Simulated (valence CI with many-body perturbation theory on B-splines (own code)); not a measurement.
**Valence orbitals of Hs69+**

Calculated by relativistic CI+MBPT: three valence electrons over a frozen Dirac-Fock core [Kr], a basis of 7 s, 7 p, 8 d, 6 f, 4 g, 1 h functions for each j, with the one-electron correlation potential Σ1 (screened to all orders), the two-electron term Σ2, the three-electron term Σ3, Breit, model QED; selected single and double excitations, second order for the rest, scaled by the run's own slope (own B-spline code, finite nucleus).

The last digits are not significant, and no measured levels were compared; by estimate large intervals hold to a few tenths of a per cent, small ones and those within an open d or f shell to about a per cent. Excitations out of the core, of the other parity, are not computed and may begin above about 237 eV (a cautious bound); beyond it only levels of the ground parity were kept, without lifetimes.

These are the spectroscopic orbitals of the CI (the correlating ones are not listed), shaped by the core and the other valence electrons. h is the expectation value of the core's Dirac-Fock operator, without the valence repulsion; Σ1 is computed up to l = 3 at one energy for each symmetry, that of its lowest orbital but kept below the first core excitation, so for empty shells it is not the orbital's own correlation shift; Breit and QED include the response of the core.

| Orbital | h (hartree) | Σ1 (cm⁻¹) | Breit (cm⁻¹) | QED (cm⁻¹) | ⟨r⟩ (bohr) |
| --- | --- | --- | --- | --- | --- |
| 5s1/2 | -140.8 | -14371 | 32013 | 22727 | 0.3903 |
| 6s1/2 | -92.461 | -5798 | 16690 | 12188 | 0.5936 |
| 7s1/2 | -65.398 | -3056 | 9665 | 7256 | 0.8401 |
| 5p1/2 | -137 | -15373 | 48730 | 4624 | 0.3882 |
| 6p1/2 | -90.386 | -6388 | 26030 | 2520 | 0.5943 |
| 7p1/2 | -64.143 | -3409 | 14982 | 1513 | 0.8436 |
| 5p3/2 | -124.54 | -11078 | 21637 | 4993 | 0.4295 |
| 6p3/2 | -83.639 | -4945 | 11973 | 2797 | 0.6437 |
| 7p3/2 | -60.076 | -2732 | 8521 | 1709 | 0.9020 |
| 4d3/2 | -195.34 | -27134 | 45093 | -2428 | 0.2405 |
| 5d3/2 | -119 | -13711 | 20532 | -826 | 0.4200 |
| 6d3/2 | -80.595 | -6420 | 11332 | -418 | 0.6407 |
| 4d5/2 | -190.25 | -24866 | 28775 | -131 | 0.2485 |
| 5d5/2 | -116.62 | -13200 | 13364 | 185 | 0.4296 |
| 6d5/2 | -79.273 | -6104 | 7471 | 135 | 0.6522 |
| 4f5/2 | -177.64 | -51087 | 18541 | -3127 | 0.2213 |
| 5f5/2 | -111.05 | -13611 | 8286 | -1243 | 0.4085 |
| 4f7/2 | -176.01 | -40833 | 8125 | -1963 | 0.2248 |
| 5f7/2 | -110.25 | -12453 | 3690 | -705 | 0.4124 |
| 5g7/2 | -106.06 |  | 669 | -659 | 0.3735 |
| 5g9/2 | -105.73 |  | -720 | -406 | 0.3756 |

Among the shells of the start configuration 4d3, Σ1 is largest in size for 4d3/2, where it is 0.063 % of h.

Lowest root of each symmetry, sizes in configuration state functions:

```tsv
J	Parity	Roots	Reference	Variational	Second order	Change by selected CI (cm⁻¹)	Change by second order (cm⁻¹)
1/2	even	2	59	2158	2452	-3190	-1
3/2	even	5	104	4013	4271	-3540	-1
5/2	even	5	126	4810	5539	-2494	-1
7/2	even	3	123	4494	6088	-2998	-1
9/2	even	3	107	3871	5503	-2892	-1
11/2	even	1	75	2576	4707	-2793	-1
1/2	odd	2	71	3105	1508	-2853	0
3/2	odd	2	126	4860	6706	-4236	-1
5/2	odd	3	150	5784	7022	-4559	-1
7/2	odd	2	150	5591	5013	-2214	-2
9/2	odd	2	128	5176	4187	-2293	-1
```

The calculation behind this took 26 s (wall time) on one thread of Intel Xeon at 2.3 GHz. The host was shared with other jobs, which can slow a run.
